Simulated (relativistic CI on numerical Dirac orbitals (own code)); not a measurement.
**Radial parameters of Bh¹⁶⁺**

Computed by Dirac-Coulomb-Breit CI, orbitals from a KLI potential per configuration, model QED (radiative potential, 1s self-energy scaled to tabulated hydrogen-like ionisation energies), unscaled Slater integrals (own radial code, finite nucleus).

Slater integrals F^k, G^k are unscaled and averaged over j, outside the closed core [Xe] 4f14 5d10 6p6; ζ comes from projecting the Hamiltonian with its Breit term on Σ l·s of the shell.

- 5f⁵6s²: F^2(5f,5f) = 143250, F^4(5f,5f) = 96770, F^6(5f,5f) = 72468, ζ(5f) = 12005 cm⁻¹; <r>(5f) = 0.7137, <r^2>(5f) = 0.582 (bohr units).
- 5f⁷: F^2(5f,5f) = 141840, F^4(5f,5f) = 95744, F^6(5f,5f) = 71658, ζ(5f) = 11682 cm⁻¹; <r>(5f) = 0.7208, <r^2>(5f) = 0.594 (bohr units).
- 5f⁶6s: F^2(5f,5f) = 142540, F^4(5f,5f) = 96258, F^6(5f,5f) = 72064, ζ(5f) = 11843, G^3(5f,6s) = 57117 cm⁻¹; <r>(5f) = 0.7172, <r^2>(5f) = 0.5879, <r>(6s) = 0.9424, <r^2>(6s) = 0.9847 (bohr units).

Averages of the first 8 configurations, taken without configuration mixing, which lowers the lowest level and can move excited configurations by several eV; other configurations of the list can lie among them:

| Configuration | Parity | States | Average energy above the lowest level (eV) |
| --- | --- | --- | --- |
| 5f⁵6s² | odd | 2002 | 19.4 |
| 5f⁷ | odd | 3432 | 105.2 |
| 5f⁶6s | even | 6006 | 61.2 |
| 5f⁴6s²7s | even | 2002 | 169.1 |
| 5f⁶7s | even | 6006 | 249.6 |
| 5f⁴6s²7p | odd | 6006 | 198.5 |
| 5f³6s²7s² | odd | 364 | 327.7 |
| 5f⁵7s² | odd | 2002 | 402.8 |

Time and hardware: the run behind this took 2.7 s on one thread (processor not recorded).
